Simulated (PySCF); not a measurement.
In(Cl)(OH)(OMe) (CH4ClInO2), SMILES C[O][In]([OH])[Cl].

Geometry: PBE0-D3(BJ)/def2-SVP. The structure was generated by enumeration; whether it is a known compound was not checked. The def2 effective core potentials stand for the cores of In; spin–orbit coupling is left out. Other conformers were not sampled.

Two levels are set side by side: PBE/def2-TZVP (PySCF) and PBE0/def2-TZVP (PySCF). Same geometry, gas phase. Differences are taken from unrounded values.

| quantity | PBE |
|---|---|
| orbital gap (eV) | 3.24 |
| highest occupied level (eV) | -6.49 |
| lowest empty level (eV) | -3.25 |
| dipole moment (D) | 1.42 |
| mean polarisability (bohr³) | 70.8 |

Problem. These are the PBE values. What does PBE0 give? (An estimate is asked for; the answer gives what the named calculation found.)

Solution. 
| quantity | PBE0 | PBE minus PBE0 |
|---|---|---|
| orbital gap (eV) | 5.67 | -2.42 |
| highest occupied level (eV) | -8.03 | 1.53 |
| lowest empty level (eV) | -2.36 | -0.89 |
| dipole moment (D) | 1.38 | 0.04 |
| mean polarisability (bohr³) | 66.0 | 4.9 |

Without exact exchange PBE keeps part of each electron's self-repulsion, which lifts occupied levels and narrows the gap. Loosely held outer electrons make PBE densities more polarisable. Differences between two approximate levels are no errors against the true value.

Rough cost on one machine, each run with all the roots and properties that it gave: PBE0 against PBE within a factor of 2.
